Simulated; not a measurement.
Reactions of CH8FNSi2 (`C[SiH](F)N[SiH3]`).

Program: an electronic-structure code. Geometries: PBE0-D4/def2-TZVP. ΔE: electronic, gas phase. CCSD(T)/CBS adds triple-zeta CCSD(T) − MP2 to the extrapolated MP2 energy (def2 sets, frozen cores). This one scheme is used for every species. DFT in def2-TZVPP. For Br outer-core shells are correlated without core-valence functions, which leaves a few kJ/mol of doubt a bond. Scalar relativity is left out up to krypton. Each species was taken in one conformer, which may not be the lowest.

```json
{"reaction": "`C[SiH](F)N[SiH3]` + `C=C[Si](N)(O)F` → `C=C[Si](N)(F)OC` + `F[SiH2]N[SiH3]`", "CCSD/CBS(def2) (kJ/mol)": "106", "r2SCAN-D4 (kJ/mol)": "108", "CCSD(T)/CBS(def2) (kJ/mol)": "107"}
{"reaction": "`C[SiH](F)N[SiH3]` + `C=COCO` → `O[SiH](F)N[SiH3]` + `C=COCC`", "CCSD/CBS(def2) (kJ/mol)": "-143", "r2SCAN-D4 (kJ/mol)": "-135", "CCSD(T)/CBS(def2) (kJ/mol)": "-141"}
{"reaction": "`C[SiH](F)N[SiH3]` + HCl → `C[SiH](F)Cl` + `N[SiH3]`", "CCSD/CBS(def2) (kJ/mol)": "-28", "r2SCAN-D4 (kJ/mol)": "-33", "CCSD(T)/CBS(def2) (kJ/mol)": "-27"}
{"reaction": "`C[SiH](F)N[SiH3]` + `C=COC` → `C=C(C)OC` + `F[SiH2]N[SiH3]`", "CCSD/CBS(def2) (kJ/mol)": "30", "r2SCAN-D4 (kJ/mol)": "33", "CCSD(T)/CBS(def2) (kJ/mol)": "30"}
{"reaction": "`C[SiH](F)N[SiH3]` + H₂ → `C[SiH2]F` + `N[SiH3]`", "CCSD/CBS(def2) (kJ/mol)": "60", "r2SCAN-D4 (kJ/mol)": "65", "CCSD(T)/CBS(def2) (kJ/mol)": "65"}
{"reaction": "`C[SiH](F)N[SiH3]` + `CCO` → `CCO[SiH](C)F` + `N[SiH3]`", "CCSD/CBS(def2) (kJ/mol)": "-36", "r2SCAN-D4 (kJ/mol)": "-37", "CCSD(T)/CBS(def2) (kJ/mol)": "-35"}
{"reaction": "`C[SiH](F)N[SiH3]` + `BOC[SiH2]Br` → `F[SiH](Br)N[SiH3]` + `BOC[SiH2]C`", "CCSD/CBS(def2) (kJ/mol)": "3", "r2SCAN-D4 (kJ/mol)": "1", "CCSD(T)/CBS(def2) (kJ/mol)": "2"}
{"reaction": "`C[SiH](F)N[SiH3]` + `CC[SiH3]` → `F[SiH2]N[SiH3]` + `CC(C)[SiH3]`", "CCSD/CBS(def2) (kJ/mol)": "54", "r2SCAN-D4 (kJ/mol)": "59", "CCSD(T)/CBS(def2) (kJ/mol)": "53"}
```

Largest T1 diagnostic: 0.013, for `BOC[SiH2]C`.

Wall times of runs on species here (2 to 15 atoms): PBE0-D4/def2-TZVPP single point (21 runs), 0.05 to 4.5 s each on 2 to 4 threads, plus one NVIDIA H100 GPU for 2 of the runs; PBE0-D4/def2-TZVP vibrational analysis (14 runs), 0.15 s to 3.8 min each on 2 to 4 threads, plus one NVIDIA H100 GPU for one of the runs. They ran on various AMD EPYC and Arm Neoverse processors (where recorded). Some hosts and some GPUs were shared, so the times are rough. The program was a development build.
